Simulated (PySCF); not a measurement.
Al(H)(OH)2(SH2) (AlH5O2S), SMILES S.[OH][AlH][OH] (of its parts, which are bonded in the computed structure), neutral, multiplicity 1.

Geometry optimised at PBE0-D3(BJ)/def2-SVP. One conformer was computed; it need not be the lowest.

Computed with PBE0-D3(BJ)/def2-SVP run with PySCF 2.14.0.

Frequencies are harmonic and unscaled.

| mode | ν (cm⁻¹) | IR (km/mol) | Raman (Å⁴/amu) | depolarisation | moving atoms (share of kinetic energy) |
|---|---|---|---|---|---|
| 1 | 104 | 19.7 | 1.5 | 0.54 | O 61 %, S 18 %, H 12 %, Al 9 % |
| 2 | 121 | 29.4 | 0.8 | 0.57 | H 33 %, S 32 %, O 32 % |
| 3 | 176 | 11.6 | 0.7 | 0.66 | H 74 %, S 12 %, O 12 % |
| 4 | 185 | 31.8 | 3.9 | 0.45 | H 66 %, Al 20 %, O 10 % |
| 5 | 228 | 61.3 | 1.3 | 0.41 | Al 42 %, O 24 %, H 20 %, S 14 % |
| 6 | 274 | 30.2 | 1.4 | 0.69 | H 81 %, O 15 % |
| 7 | 287 | 82.0 | 1.1 | 0.55 | H 60 %, O 25 %, Al 13 % |
| 8 | 405 | 134.4 | 15.0 | 0.59 | H 83 %, S 8 % |
| 9 | 449 | 66.3 | 9.8 | 0.57 | H 84 % |
| 10 | 549 | 168.8 | 4.8 | 0.67 | H 90 % |
| 11 | 603 | 207.8 | 11.5 | 0.51 | H 90 % |
| 12 | 644 | 173.6 | 3.1 | 0.71 | H 69 %, O 28 % |
| 13 | 704 | 126.5 | 9.4 | 0.66 | H 80 %, O 19 % |
| 14 | 769 | 93.8 | 9.7 | 0.07 | O 52 %, Al 28 %, H 21 % |
| 15 | 893 | 171.7 | 0.6 | 0.54 | Al 48 %, O 41 %, H 11 % |
| 16 | 1195 | 0.2 | 15.9 | 0.74 | H 97 % |
| 17 | 1939 | 204.8 | 108.6 | 0.12 | H 96 % |
| 18 | 2620 | 79.3 | 99.3 | 0.15 | H 97 % |
| 19 | 2723 | 7.1 | 94.7 | 0.37 | H 97 % |
| 20 | 3966 | 85.4 | 114.8 | 0.26 | H 94 % |
| 21 | 3989 | 81.8 | 103.5 | 0.26 | H 94 % |
